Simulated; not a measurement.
Sm3+, 59 electrons, occupied as [Xe] 4f(up 4, down 1) (spins set by hand, not the high-spin state).

Method: scalar-relativistic Kohn-Sham, BLYP, spin-polarised, spherical densities, finite nucleus; Fermi nuclear charge, rms radius 5.0819 fm; computed with a radial shooting solver on a logarithmic mesh with Libxc functionals.

Energy parts (eV):
| part | energy |
|---|---|
| total | -283702.80 |
| kinetic | 303239.48 |
| electron-nucleus | -688790.82 |
| Hartree | 108246.77 |
| exchange-correlation | -6398.23 |

Orbitals (lengths in bohr, moments of r in powers of bohr):
orbital  occ.  eigenvalue (eV)   <1/r>
1s down     1        -46708.80   68.81
1s up       1        -46708.80   68.81
2s up       1        -7659.003   15.93
2s down     1        -7658.986   15.93
2p up       3        -6836.331   14.95
2p down     3        -6836.319   14.95
3s up       1        -1703.207   5.826
3s down     1        -1702.187   5.829
3p up       3        -1446.000   5.492
3p down     3        -1444.987   5.495
3d up       5        -1097.368   5.213
3d down     5        -1096.585   5.215
4s up       1        -364.3727   2.451
4s down     1        -361.8010   2.451
4p up       3        -279.6941   2.257
4p down     3        -277.1384   2.256
4d up       5        -160.8205   1.984
4d down     5        -158.3029   1.982
5s up       1         -71.4662  0.9668
5s down     1         -70.1522  0.9581
5p up       3         -50.2360  0.8277
5p down     3         -49.2491  0.8181
4f up       4         -33.1885   1.445
4f down     1         -30.9729   1.427

The highest occupied level is 4f down at -30.973 eV. Summed over all electrons, <r^2> = 36.35 bohr^2, which gives a Langevin (diamagnetic) susceptibility term of -28.8 x 10^-6 cm^3/mol. Spin moment in Bohr magnetons: 3. The electron density at the nucleus is 5.57e+05 e/bohr^3 (large components only). The spin density at the nucleus is 0.278 e/bohr^3 (1s 0.005, 2s -0.327, 3s -5.786, 4s 0.458, 5s 5.929). The density falls to 0.001 e/bohr^3 at r = 3.33 bohr.

Cost: the calculation behind this needed 0.24 s of wall time on one thread (processor not recorded).
